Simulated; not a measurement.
[Co(H2O)4(acac)]2+ (C₅H₁₅CoO₆²⁺), relaxed as a singlet with RKS r2SCAN-D4/def2-SVP, starting from the GFN2-xTB (ALPB water) geometry. Force threshold 0.03 eV/Å.

The restricted singlet is unstable towards broken spin symmetry in Hartree–Fock (as tested in another run); at r2SCAN-D4/def2-SVP this wasn't settled. At PBE0-D4/def2-TZVP a quintet of charge 2 lies 0.44 eV below the restricted singlet, each at its own geometry.

Start:

```
atom    x (Å)    y (Å)    z (Å)
 Co1  -0.7673   0.8996  -0.3672
  O2  -2.2733  -0.3247  -0.4587
  H3  -2.9562  -0.3155   0.2308
  H4  -2.2057  -1.2284  -0.8005
  O5   0.6514   2.2263  -0.3138
  H6   1.0777   2.5363  -1.1285
  H7   1.3028   2.2744   0.4014
  O8   0.2849  -0.2753  -1.2888
  C9   1.0549  -1.1587  -0.7917
 C10   1.8499  -1.9715  -1.7661
 C11   1.1987  -1.4050   0.5707
 C12   0.5113  -0.6750   1.5359
 C13   0.7008  -1.0165   2.9814
 O14  -0.2879   0.2831   1.2835
 H15   1.6914  -3.0318  -1.5873
 H16   1.5715  -1.7251  -2.7859
 H17   2.9102  -1.7714  -1.6259
 H18   1.8651  -2.1868   0.8888
 H19   1.7590  -1.0341   3.2289
 H20   0.3037  -2.0112   3.1737
 H21   0.1866  -0.2989   3.6130
 O22  -1.9558   2.2029   0.5321
 H23  -1.9294   3.1320   0.2585
 H24  -1.9593   2.1980   1.4999
 O25  -1.3391   1.6549  -2.1054
 H26  -2.2838   1.7784  -2.2823
 H27  -0.9620   1.2440  -2.8964
```

```json
{"step": "1", "energy (eV)": "-55299.3974", "largest force component (eV/Å)": "1.316", "SCF passes": "29"}
{"step": "2", "energy (eV)": "-55299.5135", "largest force component (eV/Å)": "0.544", "SCF passes": "25"}
{"step": "3", "energy (eV)": "-55299.5428", "largest force component (eV/Å)": "0.171", "SCF passes": "26"}
{"step": "4", "energy (eV)": "-55299.5443", "largest force component (eV/Å)": "0.140", "SCF passes": "25"}
{"step": "5", "energy (eV)": "-55299.5462", "largest force component (eV/Å)": "0.073", "SCF passes": "25"}
{"step": "6", "energy (eV)": "-55299.5480", "largest force component (eV/Å)": "0.014", "SCF passes": "24"}
{"step": "7 (rejected)", "energy (eV)": "-55299.5304", "largest force component (eV/Å)": "0.555", "SCF passes": "25"}
{"step": "8", "energy (eV)": "-55299.5486", "largest force component (eV/Å)": "0.013", "SCF passes": "25"}
{"step": "9", "energy (eV)": "-55299.5494", "largest force component (eV/Å)": "0.128", "SCF passes": "25"}
{"step": "10", "energy (eV)": "-55299.5507", "largest force component (eV/Å)": "0.046", "SCF passes": "27"}
{"step": "11", "energy (eV)": "-55299.5523", "largest force component (eV/Å)": "0.026", "SCF passes": "25"}
{"step": "12 (rejected)", "energy (eV)": "-55299.5303", "largest force component (eV/Å)": "0.554", "SCF passes": "23"}
{"step": "13", "energy (eV)": "-55299.5536", "largest force component (eV/Å)": "0.070", "SCF passes": "23"}
{"step": "14 (rejected)", "energy (eV)": "-55299.5510", "largest force component (eV/Å)": "0.249", "SCF passes": "24"}
{"step": "15 (rejected)", "energy (eV)": "-55299.5321", "largest force component (eV/Å)": "0.775", "SCF passes": "23"}
{"step": "16", "energy (eV)": "-55299.5545", "largest force component (eV/Å)": "0.013", "SCF passes": "25"}
```

Force components are those of the run's own axes.

End:

```tsv
atom	x (Å)	y (Å)	z (Å)
Co1	-0.772	0.903	-0.369
O2	-2.252	-0.317	-0.501
H3	-2.881	-0.331	0.243
H4	-2.054	-1.243	-0.733
O5	0.622	2.223	-0.277
H6	1.053	2.471	-1.116
H7	1.325	2.092	0.384
O8	0.263	-0.252	-1.337
C9	1.046	-1.148	-0.817
C10	1.838	-1.934	-1.808
C11	1.177	-1.372	0.561
C12	0.494	-0.653	1.551
C13	0.654	-0.983	2.998
O14	-0.328	0.321	1.307
H15	1.971	-2.971	-1.468
H16	1.371	-1.911	-2.801
H17	2.845	-1.486	-1.893
H18	1.856	-2.162	0.884
H19	1.667	-1.354	3.207
H20	-0.053	-1.792	3.256
H21	0.422	-0.118	3.632
O22	-2.001	2.145	0.551
H23	-1.977	3.088	0.305
H24	-1.883	2.122	1.520
O25	-1.270	1.684	-2.113
H26	-2.215	1.817	-2.308
H27	-0.918	1.161	-2.859
```

By distances, no bond broke or formed. The bond that changes most is C12–O14, from 1.27 to 1.30 Å (atoms count from 1).

The force fell under the threshold at step 6, but the optimiser went on and released 0.007 eV more. No frequencies were taken in this run, so the end may be a saddle point.

Run time 76 s (2 threads of AMD EPYC 7R13 on a shared host and a share (18 GiB) of an NVIDIA H100 80GB HBM3), peak host memory 0.93 GiB.
